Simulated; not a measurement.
Reactions of AlH$_{8}$NOSi$_{2}$ (`N[Si](O)([AlH2])[SiH3]`).

Calculated with an electronic-structure code (gas phase, PBE0-D4/def2-TZVP geometries, no zero-point term in ΔE). CCSD(T)/CBS adds triple-zeta CCSD(T) − MP2 to the extrapolated MP2 energy (def2 sets, frozen cores). This one scheme is used for every species, atoms too. DFT in def2-TZVPP. B3LYP here is the variant with VWN-RPA as its local correlation; programs differ in this. No spin–orbit coupling; open shells (•) take unrestricted orbitals. Spin–orbit coupling would lower the free atoms: a little for Al, O, Si. Each species was taken in one conformer, which may not be the lowest.

```json
{"reaction": "`N[Si](O)([AlH2])[SiH3]` + CH₄ → `C[Si](N)(O)[SiH3]` + `[AlH3]`", "PBE0-D4 (kcal/mol)": "0.3", "B3LYP-D4 (kcal/mol)": "-1.1", "MP2/CBS(def2) (kcal/mol)": "-3.3", "ωB97X-V (kcal/mol)": "-2.2", "CCSD(T)/CBS(def2) (kcal/mol)": "-2.0"}
{"reaction": "`N[Si](O)([AlH2])[SiH3]` + NH₃ → `N[Si](N)(O)[SiH3]` + `[AlH3]`", "PBE0-D4 (kcal/mol)": "-16.0", "B3LYP-D4 (kcal/mol)": "-18.8", "MP2/CBS(def2) (kcal/mol)": "-20.8", "ωB97X-V (kcal/mol)": "-19.3", "CCSD(T)/CBS(def2) (kcal/mol)": "-19.1"}
{"reaction": "`N[Si](O)([AlH2])[SiH3]` → Al• + 8 H• + N• + O• + 2 Si•", "PBE0-D4 (kcal/mol)": "956.2", "B3LYP-D4 (kcal/mol)": "967.7", "MP2/CBS(def2) (kcal/mol)": "974.9", "ωB97X-V (kcal/mol)": "976.4", "CCSD(T)/CBS(def2) (kcal/mol)": "971.6"}
{"reaction": "`N[Si](O)([AlH2])[SiH3]` + `CO[SiH2]C[SiH3]` → `[AlH2][SiH2]C[SiH3]` + `CO[Si](N)(O)[SiH3]`", "PBE0-D4 (kcal/mol)": "-12.2", "B3LYP-D4 (kcal/mol)": "-9.7", "MP2/CBS(def2) (kcal/mol)": "-10.3", "ωB97X-V (kcal/mol)": "-10.4", "CCSD(T)/CBS(def2) (kcal/mol)": "-10.7"}
{"reaction": "`N[Si](O)([AlH2])[SiH3]` + H₂ → `N[SiH]([AlH2])[SiH3]` + H₂O", "PBE0-D4 (kcal/mol)": "17.1", "B3LYP-D4 (kcal/mol)": "19.5", "MP2/CBS(def2) (kcal/mol)": "19.8", "ωB97X-V (kcal/mol)": "18.9", "CCSD(T)/CBS(def2) (kcal/mol)": "18.2"}
{"reaction": "`N[Si](O)([AlH2])[SiH3]` → `[AlH2][NH][SiH2]O[SiH3]`", "PBE0-D4 (kcal/mol)": "-47.3", "B3LYP-D4 (kcal/mol)": "-54.5", "MP2/CBS(def2) (kcal/mol)": "-59.3", "ωB97X-V (kcal/mol)": "-53.9", "CCSD(T)/CBS(def2) (kcal/mol)": "-55.6"}
{"reaction": "`N[Si](O)([AlH2])[SiH3]` + `[SiH3]OBCl` → `N[Si](O)([SiH3])O[SiH3]` + `[AlH2][BH]Cl`", "PBE0-D4 (kcal/mol)": "8.6", "B3LYP-D4 (kcal/mol)": "7.1", "MP2/CBS(def2) (kcal/mol)": "6.1", "ωB97X-V (kcal/mol)": "6.6", "CCSD(T)/CBS(def2) (kcal/mol)": "5.8"}
{"reaction": "`N[Si](O)([AlH2])[SiH3]` → `[NH2][Al]([SiH3])[SiH2]O`", "PBE0-D4 (kcal/mol)": "-12.2", "B3LYP-D4 (kcal/mol)": "-12.1", "MP2/CBS(def2) (kcal/mol)": "-12.3", "ωB97X-V (kcal/mol)": "-11.8", "CCSD(T)/CBS(def2) (kcal/mol)": "-12.8"}
{"reaction": "`N[Si](O)([AlH2])[SiH3]` + CH₃OH → `CO[Si](N)(O)[SiH3]` + `[AlH3]`", "PBE0-D4 (kcal/mol)": "-26.8", "B3LYP-D4 (kcal/mol)": "-30.8", "MP2/CBS(def2) (kcal/mol)": "-32.3", "ωB97X-V (kcal/mol)": "-30.9", "CCSD(T)/CBS(def2) (kcal/mol)": "-30.7"}
{"reaction": "`N[Si](O)([AlH2])[SiH3]` + `O[SiH3]` → `N[Si](O)([SiH3])O[SiH3]` + `[AlH3]`", "PBE0-D4 (kcal/mol)": "-31.2", "B3LYP-D4 (kcal/mol)": "-35.5", "MP2/CBS(def2) (kcal/mol)": "-36.6", "ωB97X-V (kcal/mol)": "-35.0", "CCSD(T)/CBS(def2) (kcal/mol)": "-35.2"}
```

Largest T1 diagnostic: 0.018, for Al•.

Wall-clock times of runs on species here (2 to 15 atoms): PBE0-D4/def2-TZVPP single point (19 runs), 0.05 to 8 s each on 2 to 4 threads, plus one NVIDIA H100 GPU for 5 of the runs; B3LYP-D4/def2-TZVPP single point (19 runs), 0.1 to 9.5 s each on 2 to 4 threads, plus one NVIDIA H100 GPU for 5 of the runs; wB97X-V/def2-TZVPP single point (19 runs), 0.15 to 13 s each on 2 to 4 threads, plus one NVIDIA H100 GPU for 5 of the runs; CCSD(T)/def2-TZVPP single point (19 runs), 0.1 s to 5.3 min each on 2 to 4 threads, plus one NVIDIA H100 GPU for 6 of the runs; PBE0-D4/def2-TZVP relaxation (19 runs), 0.15 s to 1.9 min each on 2 to 4 threads, plus one NVIDIA H100 GPU for 5 of the runs; PBE0-D4/def2-TZVP vibrational analysis (11 runs), 0.15 s to 4 min each on 2 to 4 threads. They ran on various AMD EPYC, Arm Neoverse and Intel Xeon processors (where recorded). Some hosts and some GPUs were shared with other jobs. The program was a development build.
